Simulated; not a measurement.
Bk+, 96 electrons, occupied as [Rn] 5f9 7s1.

Calculated with a radial shooting solver on a logarithmic mesh with Libxc functionals: Dirac Kohn-Sham, PBE, spin-unpolarised, spherical densities, finite nucleus; open shells are shared between the two j in proportion to 2j + 1; Fermi nuclear charge, rms radius 5.82 fm (estimated from 0.836 A^(1/3) + 0.57 fm).

Energy parts (eV):
| part | energy |
|---|---|
| total | -876175.13 |
| kinetic | 1104742.62 |
| electron-nucleus | -2290370.07 |
| Hartree | 323835.75 |
| exchange-correlation | -14383.44 |

Orbitals (lengths in bohr, moments of r in powers of bohr):
\begin{tabular}{lrrrr}
orbital & occ. & eigenvalue (eV) & <r^2> & <r> \\ \hline
1s1/2 & 2 & -131705.3 & 0.0002249 & 0.01261 \\
2s1/2 & 2 & -25110.47 & 0.003282 & 0.05203 \\
2p1/2 & 2 & -24290.88 & 0.002229 & 0.04177 \\
2p3/2 & 4 & -19294.79 & 0.003388 & 0.05270 \\
3s1/2 & 2 & -6449.201 & 0.02127 & 0.1358 \\
3p1/2 & 2 & -6067.770 & 0.01897 & 0.1271 \\
3p3/2 & 4 & -4900.679 & 0.02503 & 0.1467 \\
3d3/2 & 4 & -4295.531 & 0.01865 & 0.1260 \\
3d5/2 & 6 & -4066.176 & 0.02024 & 0.1317 \\
4s1/2 & 2 & -1696.908 & 0.09752 & 0.2937 \\
4p1/2 & 2 & -1520.650 & 0.09651 & 0.2909 \\
4p3/2 & 4 & -1208.314 & 0.1228 & 0.3287 \\
4d3/2 & 4 & -928.0507 & 0.1205 & 0.3234 \\
4d5/2 & 6 & -871.7067 & 0.1286 & 0.3344 \\
4f5/2 & 6 & -502.5744 & 0.1185 & 0.3190 \\
4f7/2 & 8 & -487.2451 & 0.1224 & 0.3243 \\
5s1/2 & 2 & -389.1870 & 0.4055 & 0.6021 \\
5p1/2 & 2 & -317.7530 & 0.4347 & 0.6220 \\
5p3/2 & 4 & -239.2441 & 0.5536 & 0.7022 \\
5d3/2 & 4 & -134.2987 & 0.6810 & 0.7742 \\
5d5/2 & 6 & -122.6127 & 0.7311 & 0.8021 \\
5f5/2 & 3.85714 & -10.7945 & 1.853 & 1.217 \\
5f7/2 & 5.14286 & -9.3349 & 2.030 & 1.266 \\
6s1/2 & 2 & -60.5129 & 1.988 & 1.333 \\
6p1/2 & 2 & -39.6178 & 2.504 & 1.491 \\
6p3/2 & 4 & -27.5096 & 3.504 & 1.761 \\
7s1/2 & 1 & -9.2416 & 14.83 & 3.633 \\
\end{tabular}

The highest occupied level is 7s1/2 at -9.242 eV. For comparison, the ionisation energy in NIST's Atomic Spectra Database is 11.9 eV (semi-empirical). In exact Kohn-Sham theory the highest level is minus the ionisation energy, but local and semilocal functionals leave it too shallow, through self-interaction and a potential that decays too fast; potentials with the right tail come closer. The electron density at the nucleus is 9.453e+06 e/bohr^3. Summed over all electrons, <r^2> = 70.64 bohr^2, which gives a Langevin (diamagnetic) susceptibility term of -56 x 10^-6 cm^3/mol. The density falls to 0.001 e/bohr^3 at r = 4.46 bohr.

Beside tabulated values, note that spin-unpolarised runs miss the spin-polarisation part of the exchange energy of open shells.

Run time: the calculation behind this took 0.18 s on one thread (processor not recorded).
